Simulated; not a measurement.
Values are calculated unless marked as measured or tabulated.
Lr100+, configuration [He] 2s1. Code: a radial shooting solver on a logarithmic mesh with Libxc functionals. Model: scalar-relativistic Kohn-Sham, exchange-only LDA, spin-polarised, spherical densities, point nucleus; open shells are filled with parallel spins first (spin-orbit coupling, left out, can overturn this in heavy ions).

Radial electron density D(r) = 4 pi r^2 rho(r):

r (bohr)   D(r) (e/bohr)  spin D(r)
0.000534           18.26       1.48
0.0005878          20.49       1.65
0.0006419          22.75       1.83
0.0007065          25.48       2.04
0.0007715          28.22       2.25
0.0008493          31.51       2.50
0.0009274          34.81       2.75
0.001021           38.74       3.04
0.001115           42.66       3.33
0.001227           47.28       3.67
0.00134            51.85       3.99
0.001475           57.20       4.36
0.001611           62.43       4.71
0.001773           68.47       5.11
0.001936           74.29       5.47
0.002131           80.92       5.87
0.002327           87.19       6.23
0.002562           94.17       6.59
0.002797           100.6       6.90
0.003079           107.6       7.19
0.003362           113.8       7.40
0.003701           120.2       7.54
0.004042           125.6       7.59
0.004449           130.7       7.52
0.004858           134.6       7.35
0.005348           137.7       7.01
0.005839           139.3       6.56
0.006428           139.4       5.93
0.007019           138.1       5.21
0.007726           134.8       4.31
0.008437           130.1       3.42
0.009287           123.3       2.41
0.01014            115.5       1.54
0.01116            105.7      0.722
0.01219            95.74      0.201
0.01342            84.34   -0.00908
0.01465            73.82      0.228
0.01613            62.81       1.05
0.01761            53.59       2.38
0.01939            44.91       4.47
0.02117            38.46       6.92
0.0233             33.19       10.1
0.02545            29.91       13.1
0.02801            27.75       16.5
0.03059            26.69       19.2
0.03367            26.03       21.5
0.03677            25.43       22.7
0.04047            24.37       22.9
0.0442             22.77       22.0
0.04865            20.29       19.9
0.05312            17.44       17.3
0.05848            13.99       13.9
0.06386            10.80       10.8
0.07029            7.605       7.60
0.07676            5.158       5.16
0.08449            3.118       3.12
0.09226            1.815       1.82
0.1016            0.9157      0.916
0.1109            0.4451      0.445
0.1221            0.1812      0.181
0.1333           0.07110     0.0711
0.1467           0.02243     0.0224
0.1602          0.006814    0.00681

D(r) has 1 maximum, at r = 0.00618 bohr.

Timing: the run behind this took 0.04 s of wall time on one thread (processor not recorded).
